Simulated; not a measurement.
Task: Species: Cm+. Configuration: [Rn] 5f7.5 7s1.5 (fractional occupations, a model configuration). Method: Dirac Kohn-Sham, PBE, spin-unpolarised, spherical densities, finite nucleus; open shells are shared between the two j in proportion to 2j + 1; Fermi nuclear charge, rms radius 5.8153 fm; computed with a radial shooting solver on a logarithmic mesh with Libxc functionals. Some entries of the table are withheld. Estimate them.

orbital     occ.  eigenvalue (hartree)  <1/r> (bohr^-1)  <r> (bohr)
1s1/2          2                   (1)            132.4     0.01281
2s1/2          2             -895.8397            33.81     0.05290
2p1/2          2             -866.2348            33.83     0.04254
2p3/2          4             -692.0779            23.94     0.05333
3s1/2          2                   (2)            12.25      0.1380
3p1/2          2             -215.6932            12.17      0.1292
3p3/2          4             -175.1181            9.547      0.1486
3d3/2          4             -153.2453            9.451      0.1278
3d5/2          6             -145.2159            8.946      0.1334
4s1/2          2                   (3)              (4)      0.2987
4p1/2          2             -53.78806            5.149      0.2961
4p3/2          4             -42.98328            4.251      0.3337
4d3/2          4             -32.89472            4.075         (5)
4d5/2          6             -30.93657            3.898         (6)
4f5/2          6             -17.65350            3.647      0.3250
4f7/2          8             -17.12482            3.580      0.3303
5s1/2          2             -13.81590            2.363      0.6143
5p1/2          2             -11.26904            2.252         (7)
5p3/2          4              -8.58125            1.913         (8)
5d3/2          4              -4.83563            1.693      0.7905
5d5/2          6              -4.43468            1.624      0.8183
6s1/2          2              -2.23950           0.9900       1.354
6p1/2          2              -1.49089           0.8772       1.510
6p3/2          4              -1.06307           0.7307       1.766
5f5/2    3.21429              -0.46123            1.091       1.232
5f7/2    4.28571              -0.41138            1.058       1.276
7s1/2        1.5              -0.36066           0.3505       3.579

Result: 
(1) 1s1/2 eigenvalue (hartree): -4717.382
(2) 3s1/2 eigenvalue (hartree): -229.4453
(3) 4s1/2 eigenvalue (hartree): -60.11925
(4) 4s1/2 <1/r> (bohr^-1): 5.255
(5) 4d3/2 <r> (bohr): 0.3287
(6) 4d5/2 <r> (bohr): 0.3397
(7) 5p1/2 <r> (bohr): 0.6354
(8) 5p3/2 <r> (bohr): 0.7151

Timing: the calculation behind this took 0.22 s of wall time on one thread (processor not recorded).
